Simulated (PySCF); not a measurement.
These compounds are isomers of formula C5H7N3O.

A. `c1c(OC)nnnc1C`
B. `CCn1ncc(C=O)n1`
C. SMILES N1=CN=C([C@H](N=C)C)O1
D. `InChI=1S/C5H7N3O/c1-4-6-7-5(3-9)8(4)2/h3H,1-2H3`

Spectrum 1. 1H NMR (500 MHz, computed): δ 6.66 (s, 1H), 4.45 (s, 3H), 2.86 (s, 3H). 13C{1H} NMR (computed): δ 169.2 (C), 162.0 (C), 109.3 (CH), 56.8 (CH3), 23.9 (CH3).

Spectrum 2. 1H NMR (500 MHz, computed): δ 10.29 (s, 1H), 3.91 (s, 3H), 2.60 (s, 3H). 13C{1H} NMR (computed): δ 189.2 (CH), 158.6 (C), 156.4 (C), 33.0 (CH3), 12.4 (CH3).

Spectrum 3. 1H NMR (500 MHz, computed): δ 10.38 (s, 1H), 8.24 (s, 1H), 4.59 (q, 2H), 1.54 (t, 3H). 13C{1H} NMR (computed): δ 189.3 (CH), 153.0 (C), 140.7 (CH), 52.2 (CH2), 19.4 (CH3).

Spectrum 4. 1H NMR (500 MHz, computed): δ 8.32 (s, 1H), 7.99 (d, 1H), 7.35 (d, 1H), 4.72 (q, 1H), 1.92 (d, 3H). 13C{1H} NMR (computed): δ 186.7 (C), 162.6 (CH), 159.1 (CH2), 69.4 (CH), 22.5 (CH3).

Method: σ from GIAO-PBE0/pcSseg-1, geometry from GFN2-xTB, in PySCF 2.14.0 with density-fitted response routines (in vacuum, one averaged value for each set of equivalent atoms, a single conformation, non-relativistic).

References, each an isolated molecule treated in the same way: TMS for 1H (31.72 ppm), 13C (186.93 ppm). Where no couplings were computed, multiplicities follow the n + 1 count of equivalent neighbours, and m marks all less simple cases (inequivalent or close neighbours, rings, F or P nearby). Shifts are as computed. Against solution values, carbons near 30 ppm lie about +3 ppm off and those near 130 ppm about +5 ppm. Of 1211 compounds with measured shifts, 218 miss one by over three times the rms of a fit or turn the order of signals round; such compounds aren't used in these exercises.

Question: Match each spectrum to its structure.

Answer: 1–A, 2–D, 3–B, 4–C.

- Spectrum 1 (A): 5 13C signals; δC 169.2 is an aromatic carbon bearing oxygen; δC 109.3 is an aromatic CH.
- Spectrum 2 (D): 5 13C signals; δC 189.2 is an aldehyde carbonyl carbon; δC 33.0 is a methyl carbon bonded to N.
- Spectrum 3 (B): 5 13C signals; δC 189.3 is an aldehyde carbonyl carbon; δC 140.7 is an aromatic CH next to a ring nitrogen.
- Spectrum 4 (C): 5 13C signals; δC 69.4 is an sp3 CH bonded to N, on an aromatic ring; δC 22.5 is a methyl carbon.

Cost: 4 timed runs behind this (PBE0/pcSseg-1 NMR shielding; inputs of 16 atoms) needed 24 to 74 s of wall time each, on one thread of Arm Neoverse V1 or Arm Neoverse V2 (where recorded). Some hosts were shared, so the times are rough.
